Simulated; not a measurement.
All-electron atom: Pa+ in [Xe] 4f14 5d10 5f2 6s1.75 6p6 7s2 7p0.25 (fractional occupations, a model configuration).

Calculated with a radial shooting solver on a logarithmic mesh with Libxc functionals: scalar-relativistic Kohn-Sham, SCAN, spin-polarised, spherical densities, finite nucleus; open shells are filled with parallel spins first (spin-orbit coupling, left out, can overturn this in heavy ions); meta-GGA in the generalised Kohn-Sham scheme; Fermi nuclear charge, rms radius 5.6995 fm.

Energy parts (eV):
| part | energy |
|---|---|
| total | -739988.69 |
| kinetic | 865387.02 |
| electron-nucleus | -1868019.67 |
| Hartree | 275265.17 |
| exchange-correlation | -12621.20 |

Orbitals (lengths in bohr, moments of r in powers of bohr; <r^-3> diverges for s and p1/2):
orbital  occ.  eigenvalue (eV)  <r^-3>
1s up       1        -113021.5       -
1s down     1        -113021.4       -
2s up       1        -21087.95       -
2s down     1        -21087.93       -
2p up       3        -17591.95   45370
2p down     3        -17591.92   45370
3s up       1        -5326.505       -
3s down     1        -5326.345       -
3p up       3        -4348.894   10970
3p down     3        -4348.714   10970
3d up       5        -3481.692    1228
3d down     5        -3481.531    1228
4s up       1        -1362.004       -
4s down     1        -1361.861       -
4p up       3        -1041.225    2864
4p down     3        -1041.088    2864
4d up       5        -711.2714   292.2
4d down     5        -711.0994   292.2
4f up       7        -361.0496   64.68
4f down     7        -360.7839   64.69
5s up       1        -307.4077       -
5s down     1        -307.1367       -
5p up       3        -209.3424   659.1
5p down     3        -208.8974   660.3
5d up       5        -103.8491   54.51
5d down     5        -102.9276   54.84
6s up       1         -55.1915       -
6s down  0.75         -54.4242       -
6p up       3         -31.5585   107.5
6p down     3         -30.7116   107.1
5f up       2         -11.4253   4.939
7s up       1         -10.6323       -
7s down     1         -10.1950       -
7p up    0.25          -6.0724   14.39

The highest occupied level is 7p up at -6.072 eV. Spin moment in Bohr magnetons: 2.5. Summed over all electrons, <r^2> = 89.41 bohr^2, which gives a Langevin (diamagnetic) susceptibility term of -70.8 x 10^-6 cm^3/mol.

Empty levels of this run are not shown, since the potential may be unsettled where no density lies.

Time and hardware: the calculation behind this needed 1.6 s (wall time) on one thread (processor not recorded).
